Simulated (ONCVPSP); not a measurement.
**Pu (Z = 94), ONCV: configuration errors across variants**

- Element: Pu (Z = 94)
- Generator: ONCVPSP 4.0.1
- Type: optimised norm-conserving Vanderbilt (ONCV)
- Functional: PBE
- Relativity: scalar-relativistic
- Frozen core: [Xe] 4f14 5d10 6s2
- Valence charge: 14
- Reference configuration: 5f6 6p6 7s2
- Partial waves: 7s: rc 3.80 bohr, ncon 4, nbas 8, qcut 2 1/bohr, 1 projector; 6p: rc 1.75 bohr, ncon 4, nbas 7, qcut 5.1 1/bohr, 3 projectors, debl 2.1 Ha; d scattering state at 0.09 Ha: rc 3.10 bohr, ncon 5, nbas 9, qcut 3.3 1/bohr, 2 projectors, debl 0.7 Ha; 5f: rc 1.20 bohr, ncon 4, nbas 7, qcut 8.4 1/bohr, 1 projector
- Local potential: polynomial inside 1.10 bohr (lpopt 3, dvloc0 2 Ha)
- Core correction: polynomial model core, fcfact 0.5

In the d channel the program set the typed energies aside and used 0.050, 0.750 Ha.

All-electron excitation energies from the reference (eV): (1) 5f6 6p6 7s1 6.329; (2) 5f6 6p6 7s0 18.049; (3) 5f6 6p6 6d1 7s0 8.528.

1 further variants failed, have other tests or another functional or relativity, and are left out.

A true bound ghost makes a file unfit for plane-wave use even where its test errors are small: the radial tests pick states by their node count and pass the ghost by.

Errors AE − PS in meV (a dash: test not solved or not reliable):

| change | (1) | (2) | (3) | bound ghosts | GHOST(+) flags above zero |
| --- | --- | --- | --- | --- | --- |
| base | -9.1 | -52 | -26 | s | p, d |
| core correction polynomial model core, fcfact 0.7 | -9.1 | -52 | -26 | s | p, d |
| d: qcut 4.4 | -9.1 | -52 | -27 | s | p, d |
| s: rc 4.08 | -9.8 | -63 | -23 | s | p, d |

(1) Give the same row for: local potential polynomial inside 0.95 bohr (lpopt 5, dvloc0 2 Ha).

Answers

(1) -7.0, -52, -25; bound ghosts: s; GHOST(+) flags above zero: p, d, f.

Run times: 5 timed runs behind this needed 4.9 to 5.1 s of wall time each (median 5.1 s), on one thread (processor not recorded).
